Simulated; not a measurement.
RhCl tetraphenylporphyrin (C44H28ClN4Rh). The state is a singlet with charge 0. Geometry PBE-D4/def2-SVP; atoms count from 1.

```xyz
78

C    -6.122    3.599    3.168
C    -5.859    3.748    1.798
C    -4.757    3.102    1.218
C    -3.906    2.299    2.004
C    -4.176    2.155    3.380
C    -5.279    2.802    3.958
C    -2.731    1.612    1.384
C    -2.926    0.323    0.864
C    -4.189   -0.381    0.895
C    -3.979   -1.602    0.309
C    -2.587   -1.647   -0.082
N    -1.966   -0.456    0.247
C    -1.982   -2.746   -0.711
C    -2.832   -3.943   -0.995
C    -3.529   -4.047   -2.216
C    -4.330   -5.167   -2.484
C    -4.442   -6.196   -1.535
C    -3.751   -6.099   -0.317
C    -2.950   -4.979   -0.047
C    -0.634   -2.794   -1.099
C    -0.017   -3.928   -1.752
C     1.297   -3.603   -1.958
C     1.489   -2.269   -1.431
N     0.295   -1.785   -0.929
C     2.714   -1.585   -1.447
C     3.893   -2.279   -2.052
C     4.739   -3.079   -1.258
C     5.844   -3.727   -1.830
C     6.115   -3.584   -3.200
C     5.277   -2.789   -3.997
C     4.171   -2.140   -3.427
C     2.905   -0.289   -0.943
C     4.170    0.413   -0.968
C     3.960    1.633   -0.383
C     2.566    1.681    0.003
N     1.935    0.508   -0.365
C     1.965    2.773    0.647
C     2.820    3.963    0.947
C     3.508    4.059    2.173
C     4.310    5.176    2.451
C     4.434    6.208    1.508
C     3.752    6.119    0.284
C     2.950    5.003    0.005
C     0.613    2.828    1.019
C    -0.002    3.960    1.677
C    -1.317    3.635    1.883
C    -1.510    2.304    1.352
N    -0.327    1.836    0.811
H    -6.987    4.107    3.622
H    -6.517    4.372    1.173
H    -4.546    3.215    0.144
H    -3.511    1.528    3.994
H    -5.481    2.681    5.033
H    -5.116    0.023    1.316
H    -4.697   -2.412    0.146
H    -3.437   -3.238   -2.957
H    -4.869   -5.237   -3.441
H    -5.070   -7.075   -1.746
H    -3.836   -6.903    0.430
H    -2.406   -4.898    0.906
H    -0.541   -4.852   -2.017
H     2.083   -4.204   -2.428
H     4.521   -3.188   -0.185
H     6.498   -4.350   -1.200
H     6.982   -4.094   -3.647
H     5.484   -2.673   -5.072
H     3.511   -1.515   -4.048
H     5.096    0.009   -1.389
H     4.677    2.444   -0.220
H     3.408    3.246    2.909
H     4.842    5.241    3.413
H     5.063    7.085    1.727
H     3.845    6.926   -0.460
H     2.413    4.929   -0.953
H     0.521    4.885    1.940
H    -2.103    4.237    2.352
Rh    0.009   -0.014    0.033
Cl    0.546   -0.900    2.065
```

In the def2 sets Rh takes a core potential; there is no spin–orbit coupling. Single mean-field runs in def2-SVP are fitted with def2-universal-jkfit.

**Question.** Estimate the Mulliken populations of the heavy atoms from the PBE0/def2-SVP orbitals of the program.

**Answer.** 
```json
{"atom": "C1", "charge (e)": "-0.02", "d electrons": "–"}
{"atom": "C2", "charge (e)": "-0.03", "d electrons": "–"}
{"atom": "C3", "charge (e)": "0.04", "d electrons": "–"}
{"atom": "C4", "charge (e)": "-0.21", "d electrons": "–"}
{"atom": "C5", "charge (e)": "0.04", "d electrons": "–"}
{"atom": "C6", "charge (e)": "-0.03", "d electrons": "–"}
{"atom": "C7", "charge (e)": "-0.02", "d electrons": "–"}
{"atom": "C8", "charge (e)": "0.15", "d electrons": "–"}
{"atom": "C9", "charge (e)": "-0.01", "d electrons": "–"}
{"atom": "C10", "charge (e)": "-0.01", "d electrons": "–"}
{"atom": "C11", "charge (e)": "0.15", "d electrons": "–"}
{"atom": "N12", "charge (e)": "-0.37", "d electrons": "–"}
{"atom": "C13", "charge (e)": "-0.02", "d electrons": "–"}
{"atom": "C14", "charge (e)": "-0.21", "d electrons": "–"}
{"atom": "C15", "charge (e)": "0.04", "d electrons": "–"}
{"atom": "C16", "charge (e)": "-0.03", "d electrons": "–"}
{"atom": "C17", "charge (e)": "-0.02", "d electrons": "–"}
{"atom": "C18", "charge (e)": "-0.03", "d electrons": "–"}
{"atom": "C19", "charge (e)": "0.04", "d electrons": "–"}
{"atom": "C20", "charge (e)": "0.15", "d electrons": "–"}
{"atom": "C21", "charge (e)": "-0.01", "d electrons": "–"}
{"atom": "C22", "charge (e)": "-0.01", "d electrons": "–"}
{"atom": "C23", "charge (e)": "0.15", "d electrons": "–"}
{"atom": "N24", "charge (e)": "-0.37", "d electrons": "–"}
{"atom": "C25", "charge (e)": "-0.02", "d electrons": "–"}
{"atom": "C26", "charge (e)": "-0.21", "d electrons": "–"}
{"atom": "C27", "charge (e)": "0.04", "d electrons": "–"}
{"atom": "C28", "charge (e)": "-0.03", "d electrons": "–"}
{"atom": "C29", "charge (e)": "-0.02", "d electrons": "–"}
{"atom": "C30", "charge (e)": "-0.03", "d electrons": "–"}
{"atom": "C31", "charge (e)": "0.04", "d electrons": "–"}
{"atom": "C32", "charge (e)": "0.15", "d electrons": "–"}
{"atom": "C33", "charge (e)": "-0.01", "d electrons": "–"}
{"atom": "C34", "charge (e)": "-0.01", "d electrons": "–"}
{"atom": "C35", "charge (e)": "0.15", "d electrons": "–"}
{"atom": "N36", "charge (e)": "-0.37", "d electrons": "–"}
{"atom": "C37", "charge (e)": "-0.02", "d electrons": "–"}
{"atom": "C38", "charge (e)": "-0.21", "d electrons": "–"}
{"atom": "C39", "charge (e)": "0.04", "d electrons": "–"}
{"atom": "C40", "charge (e)": "-0.03", "d electrons": "–"}
{"atom": "C41", "charge (e)": "-0.02", "d electrons": "–"}
{"atom": "C42", "charge (e)": "-0.03", "d electrons": "–"}
{"atom": "C43", "charge (e)": "0.04", "d electrons": "–"}
{"atom": "C44", "charge (e)": "0.15", "d electrons": "–"}
{"atom": "C45", "charge (e)": "-0.01", "d electrons": "–"}
{"atom": "C46", "charge (e)": "-0.01", "d electrons": "–"}
{"atom": "C47", "charge (e)": "0.15", "d electrons": "–"}
{"atom": "N48", "charge (e)": "-0.37", "d electrons": "–"}
{"atom": "Rh77", "charge (e)": "0.50", "d electrons": "7.56"}
{"atom": "Cl78", "charge (e)": "-0.16", "d electrons": "–"}
```
Mulliken values depend strongly on the basis.

**Question.** And the Mayer bond orders between heavy atoms (over 0.3, the first 40 of 61)?

**Answer.** N12–Rh77 0.62 (2.04 Å); N24–Rh77 0.62 (2.04 Å); N36–Rh77 0.62 (2.03 Å); N48–Rh77 0.62 (2.04 Å); Rh77–Cl78 1.16 (2.28 Å); C1–C2 1.39 (1.40 Å); C1–C6 1.39 (1.40 Å); C2–C3 1.38 (1.40 Å); C3–C4 1.40 (1.41 Å); C4–C5 1.40 (1.41 Å); C4–C7 1.00 (1.50 Å); C5–C6 1.38 (1.40 Å); C7–C8 1.34 (1.40 Å); C7–C47 1.34 (1.40 Å); C8–C9 1.17 (1.45 Å); C8–N12 1.22 (1.38 Å); C9–C10 1.54 (1.37 Å); C10–C11 1.17 (1.45 Å); C11–N12 1.22 (1.38 Å); C11–C13 1.34 (1.40 Å); C13–C14 1.00 (1.50 Å); C13–C20 1.34 (1.40 Å); C14–C15 1.40 (1.41 Å); C14–C19 1.40 (1.41 Å); C15–C16 1.38 (1.40 Å); C16–C17 1.39 (1.40 Å); C17–C18 1.39 (1.40 Å); C18–C19 1.38 (1.40 Å); C20–C21 1.17 (1.45 Å); C20–N24 1.22 (1.38 Å); C21–C22 1.54 (1.37 Å); C22–C23 1.17 (1.45 Å); C23–N24 1.22 (1.38 Å); C23–C25 1.34 (1.40 Å); C25–C26 1.00 (1.50 Å); C25–C32 1.34 (1.40 Å); C26–C27 1.40 (1.41 Å); C26–C31 1.40 (1.41 Å); C27–C28 1.38 (1.40 Å); C28–C29 1.39 (1.40 Å).
